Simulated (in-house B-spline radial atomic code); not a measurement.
# Binding energies in the rutherfordium ion Rf⁷⁺

NIST's tabulated ground configuration is [Rn] 5f11; each binding energy is the energy of the ion with one electron taken from that subshell, relaxed, less that of the parent. Method: Dirac-Hartree-Fock, average of configuration, Fermi nucleus of rms radius 5.95324 fm. Calculated with a radial B-spline atomic code at the basis-set limit. Energies include first-order Breit, QED and recoil terms.

| subshell | X-ray name | binding energy (eV) | -ε (eV) | relaxation (eV) |
| --- | --- | --- | --- | --- |
| 1s | K | 156915 | 158175.9 | 116.5 |
| 2s | L1 | 31093.7 | 31333.7 | 68.7 |
| 2p1/2 | L2 | 30089.3 | 30340.6 | 75.7 |
| 2p3/2 | L3 | 22988.3 | 23143.2 | 66.5 |
| 3s | M1 | 8310.1 | 8386.6 | 39.0 |
| 3p1/2 | M2 | 7849.1 | 7927.8 | 41.0 |
| 3p3/2 | M3 | 6149 | 6203.3 | 35.9 |
| 3d3/2 | M4 | 5446.3 | 5500.0 | 40.2 |
| 4s | N1 | 2386.8 | 2415.1 | 18.5 |
| 4p3/2 | N3 | 1696.5 | 1716.7 | 16.2 |
| 4d3/2 | N4 | 1359.3 | 1378.5 | 16.8 |
| 4d5/2 | N5 | 1277.3 | 1294.7 | 16.0 |
| 5s | O1 | 661.7 | 671.5 | 7.2 |
| 5p1/2 | O2 | 568.2 | 577.4 | 6.9 |
| 5p3/2 | O3 | 442.6 | 448.9 | 5.4 |
| 5d3/2 | O4 | 303.8 | 308.9 | 4.8 |
| 5d5/2 | O5 | 284.9 | 289.4 | 4.4 |
| 6s | P1 | 184.5 | 186.2 | 1.2 |
| 6p1/2 | P2 | 150.2 | 151.7 | 1.1 |
| 5f | - | 125.1 | 127.8 | 2.9 |
| 6p3/2 | P3 | 123.4 | 124.2 | 0.6 |

Relaxation = -ε minus the binding energy without Breit, QED and recoil terms.

Emission lines follow as differences of binding energies, with λ = 12398.42 eV·Å / E:

```
 line          holes  energy (eV)  wavelength (Å)
 K-L3     1s → 2p3/2     133926.5        0.092576
 K-L2     1s → 2p1/2     126825.5         0.09776
 K-M3     1s → 3p3/2     150765.8        0.082236
L2-M4  2p1/2 → 3d3/2      24643.0         0.50312
L1-M3     2s → 3p3/2      24944.7         0.49704
L3-M1     2p3/2 → 3s      14678.2         0.84468
L2-N4  2p1/2 → 4d3/2      28730.0         0.43155
```

**Question.** What screening constant σ does Moseley's law, E = (3/4)·13.6057 eV·(Z - σ)², need for K-L3?

**Answer.** σ = -10.56.

Moseley's non-relativistic formula needs a falling, then negative, screening constant for heavy elements, because relativity binds the 1s electron more strongly than the formula allows.

**Question.** What does it cost to remove both a 3s and a 5p1/2 electron?

**Answer.** 8914.4 eV, which is 36.07 eV more than the two single binding energies together.

**Question.** What does it cost to remove both a 3d3/2 and a 5f electron?

**Answer.** 5597.8 eV, which is 26.39 eV more than the two single binding energies together.

**Question.** What does it cost to remove both a 5p3/2 and a 5d3/2 electron?

**Answer.** 773.03 eV, which is 26.68 eV more than the two single binding energies together.

Run times: 39 timed runs behind this took 0.92 to 1.6 s of wall time each (median 0.98 s), on one thread (processor not recorded).
